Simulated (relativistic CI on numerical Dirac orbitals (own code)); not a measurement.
**Electric-dipole lines of Bh VIII**

These numbers are calculated, not measured: Dirac-Coulomb-Breit CI, separate exchange-only KLI orbitals for each configuration, a model potential for QED, unscaled Slater integrals (own radial code, finite nucleus).

Configurations in the expansion (outside the closed core [Xe] 4f14 5d10): 5f14 6s2 6p6, 5f14 6s2 6p5 6d, 5f13 6s2 6p6 6d, 5f13 6s2 6p6 7s, 5f14 6s2 6p5 6f, 5f13 6s2 6p6 5g, 5f14 6s2 6p5 7s, 5f14 6s 6p6 6d, 5f13 6s2 6p6 7p, 5f14 6s2 6p5 7p. Double excitations out of closed p, d and f shells are left out; levels of such configurations are missing from the list, as are those of other unlisted configurations, and high levels can miss mixing partners.

```tsv
λ vac (Å)	Lower	Upper	A (s⁻¹)	E lower (cm⁻¹)	E upper (cm⁻¹)
125.23	5f14 6s2 6p6 1S_0 [1]	5f13 6s2 6p6 5g 1P°_1 [99]	4.48e+11	0	798518
131.01	5f14 6s2 6p6 1S_0 [1]	5f13 6s2 6p6 5g 3D°_1 [85]	1.81e+11	0	763278
167.22	5f14 6s2 6p6 1S_0 [1]	5f14 6s2 6p5 6d 1P°_1 [57]	3.85e+11	0	598030
179.20	5f14 6s2 6p5 6d 3P°_1 [3]	5f14 6s 6p6 6d 3D_1 [101]	1.02e+11	300718	858748
183.39	5f14 6s2 6p5 6d 3F°_3 [5]	5f14 6s 6p6 6d 3D_2 [100]	1.02e+11	309615	854911
241.28	5f14 6s2 6p6 1S_0 [1]	5f13 6s2 6p6 6d 1P°_1 [33]	2.57e+11	0	414463
316.12	5f14 6s2 6p5 6d 3P°_0 [2]	5f14 6s2 6p5 6f 3D_1 [58]	2.46e+10	292453	608785
320.02	5f14 6s2 6p5 6d 3P°_1 [3]	5f14 6s2 6p5 6f 3D_2 [59]	2.68e+10	300718	613203
326.15	5f14 6s2 6p5 6d 3F°_3 [5]	5f14 6s2 6p5 6f 3G_4 [61]	3.84e+10	309615	616218
328.98	5f14 6s2 6p5 6d 3D°_2 [7]	5f14 6s2 6p5 6f 1F_3 [63]	2.33e+10	317583	621557
335.62	5f14 6s2 6p5 6d 3F°_4 [8]	5f14 6s2 6p5 6f 3G_5 [60]	2.69e+10	318218	616175
344.75	5f14 6s2 6p5 6d 1D°_2 [11]	5f14 6s2 6p5 6f 3D_3 [62]	1.84e+10	328787	618853
346.66	5f14 6s2 6p5 6d 3F°_4 [10]	5f14 6s2 6p5 6f 3G_5 [60]	2.03e+10	327707	616175
348.20	5f14 6s2 6p5 6d 3F°_3 [56]	5f14 6s2 6p5 6f 3G_4 [104]	5.06e+10	589008	876200
354.95	5f14 6s2 6p5 6d 3D°_3 [15]	5f14 6s2 6p5 6f 3F_4 [64]	2.40e+10	341813	623542
476.20	5f13 6s2 6p6 6d 3H°_6 [12]	5f13 6s2 6p6 7p 3G_5 [45]	9.70e+09	334783	544777
581.24	5f13 6s2 6p6 6d 3H°_5 [6]	5f13 6s2 6p6 7p 3G_4 [39]	6.72e+09	315024	487069
606.38	5f14 6s2 6p5 6d 3F°_3 [5]	5f14 6s2 6p5 7p 3D_2 [37]	5.39e+09	309615	474527
697.31	5f13 6s2 6p6 7s 3F°_3 [35]	5f13 6s2 6p6 7p 3G_4 [52]	8.21e+09	434641	578048
698.48	5f13 6s2 6p6 7s 3F°_4 [31]	5f13 6s2 6p6 7p 3G_5 [45]	8.14e+09	401609	544777
```

Terms are leading LS components. Brackets give the number of a level in order of energy, since labels repeat. The list gives strong lines, with weight on those to low levels, without lines whose two gauges differ by over a factor of 2.5. Levels whose partners in the same complex of configurations lie outside the list can be far off, and so can their lines. Rates are taken at the computed energies, electric ones in the length gauge.

At this charge configurations can still be misplaced by up to about 7 % of their energy. Levels and lines within the n = 5 or 6 shells can be off by up to 10 % or somewhat more, and those that change n by about 2 %, since core polarisation is missing. Levels that differ in their count of f electrons can be misplaced by several ten thousand cm⁻¹, since the correlation energy of f electrons is missing or only estimated; rates across such gaps can be off by orders of magnitude.

LS names give the leading component of a level, which can be under half, so a name can repeat, a term be missing and a line seem to break the LS rules.

The run behind this needed 2.2 s of wall time on one thread of Intel Xeon Platinum 8375C (Ice Lake). The host was shared with other jobs, which can slow a run.
